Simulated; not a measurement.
`[CH3][AlH][CH3]` + `C[O][In]([OH])[SH]` → `C[O][In]([SH])[O]C` + `[CH3][AlH2]`  (substitution at a C–Al bond)

Computed with an electronic-structure code on PBE0-D4/def2-TZVP structures; ΔE is electronic, products minus reactants. CCSD(T)/CBS is the MP2 limit (def2-TZVPP, def2-QZVPP) plus CCSD(T) − MP2 in def2-TZVPP, frozen cores. This one scheme is used for every species. Functionals use def2-TZVPP. Elements past krypton have def2 core potentials. For In outer-core shells are correlated without core-valence functions, which leaves a few kJ/mol of doubt a bond. Each species was taken in one conformer, which may not be the lowest.

| level | ΔE (kJ/mol) |
| --- | --- |
| r2SCAN-D4 | 108.2 |
| ωB97M-V | 107.6 |
| PBE | 106.6 |
| HF/def2-QZVPP | 91.5 |

(1) What does CCSD(T)/CBS give? (Best estimate.)

Largest T1 diagnostic among the species: 0.016.

## Answers

(1) The program gave: +107.9 kJ/mol. The listed levels differ from it by 0.3, -0.3, -1.3, -16.4 kJ/mol.

In def2-TZVPP, CCSD(T) changes the Hartree–Fock value by +12.7 kJ/mol (the triples alone add +0.6 kJ/mol) and MP2 changes it by +20.2 kJ/mol.

CCSD(T)/CBS has its own doubt, a few kJ/mol and more with outer-core shells, so smaller differences from it don't rank the levels.

Wall-clock times of runs on species here (7 to 13 atoms): PBE0-D4/def2-TZVPP single point (4 runs), 1.2 to 4.9 s each on 2 threads, plus one NVIDIA H100 GPU for one of the runs; CCSD(T)/def2-QZVPP single point, 6.2 min on 2 threads. The processor was AMD EPYC 7R13 (where recorded). Some hosts and some GPUs were shared with other jobs. The program was a development build.
